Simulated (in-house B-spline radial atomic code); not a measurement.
Lr³⁺. Computed with a B-spline radial atomic code. Model: all-electron spherical atom, spin shells full or empty, radial basis limit, no spin-orbit coupling, Breit or QED, empty-state partial waves extrapolated as (l+1/2)^-4, RPA, G0W0 and static COHSEX of the highest shell as one setting changes (uncorrelated shells keep exact exchange).

Without the two-electron picture change, core correlation of heavy ions comes too large.

Given: element Lr; charge 3; filled core Rn; hamiltonian one-electron scalar X2C; mean-field start LDA VWN5; highest l of empty states 9; nuclear rms radius 5.9465 fm; highest mean-field shell 5f.

Shell: 5f 7 7 (electrons up and down).

| lowest nl shells left uncorrelated | RPA correlation energy (hartree) | G0W0 level (eV) | G0W0 minus most complete (meV) | COHSEX level (eV) | linearised minus solved G0W0 (meV) |
| --- | --- | --- | --- | --- | --- |
| 0 | -9.857 | -45.934 | 0 | -51.538 | -76.8 |
| 1 | ? | ? | ? | ? | ? |
| 2 | -9.2577 | -45.934 | 0.1 | -51.538 | -76.8 |
| 3 | -8.5762 | -45.934 | 0.6 | -51.537 | -76.8 |
| 4 | -8.3666 | -45.932 | 1.8 | -51.535 | -76.8 |
| 5 | -7.709 | -45.927 | 6.9 | -51.533 | -76.7 |
| 6 | -6.5945 | -45.927 | 7.4 | -51.579 | -76.7 |
| 7 | ? | ? | ? | ? | ? |
| 8 | -5.8174 | -45.909 | 24.8 | -51.533 | -76.3 |
| 9 | -4.7854 | -45.882 | 52 | -51.47 | -75.8 |
| 10 | -3.2992 | -45.851 | 83.4 | -51.327 | -75.1 |
| 11 | -3.1465 | -45.837 | 97.2 | -51.304 | -74.8 |
| 12 | -2.6521 | -45.822 | 112.1 | -51.268 | -74.7 |
| 13 | -1.7473 | -46.231 | -297 | -51.882 | -85.8 |
| 14 | -1.5621 | -46.247 | -312.5 | -51.774 | -89 |
| 15 | -0.92039 | -46.507 | -573.3 | -51.347 | -98.5 |

Task: What follows for lowest nl shells left uncorrelated = 7?

Result: RPA correlation energy -6.4026 hartree; G0W0 level -45.923 eV; G0W0 minus most complete 11.2 meV; COHSEX level -51.568 eV; linearised minus solved G0W0 -76.6 meV.

Task: What follows for lowest nl shells left uncorrelated = 1?

Result: RPA correlation energy -9.4987 hartree; G0W0 level -45.934 eV; G0W0 minus most complete 0 meV; COHSEX level -51.538 eV; linearised minus solved G0W0 -76.8 meV.

Timing: 16 timed runs behind this needed 1.3 to 7.3 s of wall time each (median 4 s), on one thread of Arm Neoverse V1. The hosts were shared, so the times are rough.
